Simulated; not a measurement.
**Molecular dynamics of CH6N2OSn**

input.yaml

```yaml
crystal:
  periodic: [false, false, false]
  atoms:
    - { symbol: "N", position_ang: [-0.284083, 0.440604, 1.32825] }
    - { symbol: C, position_ang: [0.883385, 0.188757, 0.634369] }
    - { symbol: "N", position_ang: [1.112354, -1.007153, 0.046844] }
    - { symbol: Sn, position_ang: [0.359008, 0.553785, -1.801567] }
    - { symbol: O, position_ang: [-1.542445, 0.420679, -1.015447] }
    - { symbol: H, position_ang: [-0.280231, 1.349981, 1.803861] }
    - { symbol: H, position_ang: [-1.103681, 0.368507, 0.663] }
    - { symbol: H, position_ang: [1.77168, 0.819852, 0.839265] }
    - { symbol: H, position_ang: [0.31758, -1.637814, 0.272496] }
    - { symbol: H, position_ang: [0.858972, -1.205238, -1.381355] }
    - { symbol: H, position_ang: [-2.027139, -0.348861, -1.369115] }
basis:
  gaussian: { orbitals: def2-SVP }
hamiltonian:
  xc: lda
md:
  timestep: 0.5
  n_steps: 200
  ensemble: nve
  temperature: 100.0
  initial_velocities: maxwell_boltzmann
  seed: 3426
```

Command:

```bash
$ dft run input.yaml --threads 2 --pin off --max-ram 3072MiB --backend cpu --events-out ev --progress --plain --runs-dir out
```

It starts at the highest image of a converged band, a first-order saddle point between two minima.

Output, in part (one step line in 7, the closing report, with atoms numbered from 0):

```
md step     0: t =     0.00 fs  T =   100.0 K  F+E_penalty+E_count = -11929.20626718 eV  E_kin = 0.116334 eV  conserved = -11929.08993318 eV  (34 SCF iters)
md step     7: t =     3.50 fs  T =    67.9 K  F+E_penalty+E_count = -11929.16838512 eV  E_kin = 0.078992 eV  conserved = -11929.08939288 eV  (33 SCF iters)
md step    14: t =     7.00 fs  T =    33.5 K  F+E_penalty+E_count = -11929.12793022 eV  E_kin = 0.039021 eV  conserved = -11929.08890904 eV  (34 SCF iters)
md step    21: t =    10.50 fs  T =    62.6 K  F+E_penalty+E_count = -11929.16249145 eV  E_kin = 0.072879 eV  conserved = -11929.08961240 eV  (33 SCF iters)
md step    28: t =    14.00 fs  T =    96.5 K  F+E_penalty+E_count = -11929.20182621 eV  E_kin = 0.112299 eV  conserved = -11929.08952767 eV  (33 SCF iters)
md step    35: t =    17.50 fs  T =   215.5 K  F+E_penalty+E_count = -11929.33974407 eV  E_kin = 0.250697 eV  conserved = -11929.08904719 eV  (33 SCF iters)
md step    42: t =    21.00 fs  T =   334.9 K  F+E_penalty+E_count = -11929.47853944 eV  E_kin = 0.389567 eV  conserved = -11929.08897207 eV  (35 SCF iters)
md step    49: t =    24.50 fs  T =   574.9 K  F+E_penalty+E_count = -11929.76033216 eV  E_kin = 0.668843 eV  conserved = -11929.09148914 eV  (34 SCF iters)
md step    56: t =    28.00 fs  T =   572.9 K  F+E_penalty+E_count = -11929.75546157 eV  E_kin = 0.666504 eV  conserved = -11929.08895802 eV  (35 SCF iters)
md step    63: t =    31.50 fs  T =   803.1 K  F+E_penalty+E_count = -11930.02298811 eV  E_kin = 0.934247 eV  conserved = -11929.08874123 eV  (34 SCF iters)
md step    70: t =    35.00 fs  T =   841.5 K  F+E_penalty+E_count = -11930.07013268 eV  E_kin = 0.979003 eV  conserved = -11929.09112988 eV  (33 SCF iters)
md step    77: t =    38.50 fs  T =   720.4 K  F+E_penalty+E_count = -11929.92761489 eV  E_kin = 0.838052 eV  conserved = -11929.08956285 eV  (33 SCF iters)
md step    84: t =    42.00 fs  T =   836.2 K  F+E_penalty+E_count = -11930.06237028 eV  E_kin = 0.972811 eV  conserved = -11929.08955928 eV  (32 SCF iters)
md step    91: t =    45.50 fs  T =   672.8 K  F+E_penalty+E_count = -11929.87346732 eV  E_kin = 0.782657 eV  conserved = -11929.09081013 eV  (31 SCF iters)
md step    98: t =    49.00 fs  T =   440.1 K  F+E_penalty+E_count = -11929.60126092 eV  E_kin = 0.512019 eV  conserved = -11929.08924238 eV  (32 SCF iters)
md step   105: t =    52.50 fs  T =   461.6 K  F+E_penalty+E_count = -11929.62468585 eV  E_kin = 0.536992 eV  conserved = -11929.08769383 eV  (33 SCF iters)
md step   112: t =    56.00 fs  T =   717.7 K  F+E_penalty+E_count = -11929.92641575 eV  E_kin = 0.834968 eV  conserved = -11929.09144746 eV  (33 SCF iters)
md step   119: t =    59.50 fs  T =   616.1 K  F+E_penalty+E_count = -11929.80661914 eV  E_kin = 0.716730 eV  conserved = -11929.08988947 eV  (33 SCF iters)
md step   126: t =    63.00 fs  T =   431.3 K  F+E_penalty+E_count = -11929.58902383 eV  E_kin = 0.501789 eV  conserved = -11929.08723503 eV  (32 SCF iters)
md step   133: t =    66.50 fs  T =   548.8 K  F+E_penalty+E_count = -11929.72933843 eV  E_kin = 0.638451 eV  conserved = -11929.09088722 eV  (33 SCF iters)
md step   140: t =    70.00 fs  T =   590.5 K  F+E_penalty+E_count = -11929.77822740 eV  E_kin = 0.687004 eV  conserved = -11929.09122310 eV  (33 SCF iters)
md step   147: t =    73.50 fs  T =   324.7 K  F+E_penalty+E_count = -11929.46554535 eV  E_kin = 0.377691 eV  conserved = -11929.08785436 eV  (33 SCF iters)
md step   154: t =    77.00 fs  T =   345.8 K  F+E_penalty+E_count = -11929.49190138 eV  E_kin = 0.402264 eV  conserved = -11929.08963717 eV  (34 SCF iters)
md step   161: t =    80.50 fs  T =   552.5 K  F+E_penalty+E_count = -11929.73475024 eV  E_kin = 0.642710 eV  conserved = -11929.09204074 eV  (33 SCF iters)
md step   168: t =    84.00 fs  T =   492.9 K  F+E_penalty+E_count = -11929.66318220 eV  E_kin = 0.573404 eV  conserved = -11929.08977836 eV  (33 SCF iters)
md step   175: t =    87.50 fs  T =   435.4 K  F+E_penalty+E_count = -11929.59559979 eV  E_kin = 0.506509 eV  conserved = -11929.08909045 eV  (33 SCF iters)
md step   182: t =    91.00 fs  T =   611.1 K  F+E_penalty+E_count = -11929.80280912 eV  E_kin = 0.710945 eV  conserved = -11929.09186445 eV  (34 SCF iters)
md step   189: t =    94.50 fs  T =   555.7 K  F+E_penalty+E_count = -11929.73676349 eV  E_kin = 0.646509 eV  conserved = -11929.09025467 eV  (34 SCF iters)
md step   196: t =    98.00 fs  T =   545.7 K  F+E_penalty+E_count = -11929.72387069 eV  E_kin = 0.634832 eV  conserved = -11929.08903881 eV  (34 SCF iters)
md step   200: t =   100.00 fs  T =   691.2 K  F+E_penalty+E_count = -11929.89466643 eV  E_kin = 0.804120 eV  conserved = -11929.09054603 eV  (33 SCF iters)
Total energy: -11929.89470143 eV, -438.4155439045 hartree
Atom 0 at    -0.208155     0.491964     1.310848 Å, force     1.141388    -0.348156    -0.593487 eV/Å
Atom 1 at     0.887181     0.286406     0.387184 Å, force    -0.380922    -0.929220    -0.639009 eV/Å
Atom 2 at     1.129099    -1.217117    -0.057247 Å, force    -1.619010     1.674681     2.406581 eV/Å
Atom 3 at     0.337774     0.564704    -1.753862 Å, force     1.034121    -0.354294    -0.338220 eV/Å
Atom 4 at    -1.560446     0.389375    -1.167174 Å, force    -0.541072    -0.169168     0.439939 eV/Å
Atom 5 at    -0.039581     1.401558     1.780012 Å, force    -0.279508    -0.393313    -0.033777 eV/Å
Atom 6 at    -1.055371     0.557813     0.715882 Å, force    -0.413244     0.094834     0.058812 eV/Å
Atom 7 at     1.836621     0.700587     0.746477 Å, force     0.276329     0.202374     0.168619 eV/Å
Atom 8 at     0.313462    -1.653447     0.550935 Å, force     1.912204     0.294574    -1.216088 eV/Å
Atom 9 at     2.088187    -1.461969     0.329778 Å, force    -1.221697    -0.193743    -0.409031 eV/Å
Atom 10 at    -2.152716     0.053227    -1.871202 Å, force     0.091409     0.121432     0.155660 eV/Å
Dipole moment:     0.171608     0.037339     0.152671 e Å
```

All steps were run. The conserved energy stayed within 0.33 meV per atom of its start (net change -0.056 meV per atom), so the integration is sound. The kinetic energy rose, since the run started high on the potential surface and went downhill. A run of 0.1 ps of so small a system gives no equilibrium averages. The orbitals stay closed-shell, which can raise the energy where a bond breaks towards radicals; this wasn't checked here.

Between its relaxed ends the band would form C2–Sn4, N3–H10 and break Sn4–H10. These pairs go: C2–Sn4 2.52 → 2.23 Å, N3–H10 1.46 → 1.06 Å, Sn4–H10 1.88 → 3.39 Å. In the last frame they stand as after the step (other bonds may differ from the relaxed reactants and products). It ends as one piece, CH6N2OSn. Pairs count as bonded within 1.25 times the sum of covalent radii (0.12 Å more for H–H).

Last frame:

```xyz
11
Properties=species:S:1:pos:R:3
N -0.208 0.492 1.311
C 0.887 0.286 0.387
N 1.129 -1.217 -0.057
Sn 0.338 0.565 -1.754
O -1.560 0.389 -1.167
H -0.040 1.402 1.780
H -1.055 0.558 0.716
H 1.837 0.701 0.747
H 0.314 -1.653 0.551
H 2.088 -1.462 0.330
H -2.153 0.053 -1.871
```

Run time: 2.3 min on 2 threads of Intel(R) Xeon(R) 6975P-C (Granite Rapids), with other jobs on the host, peak memory 0.19 GiB.
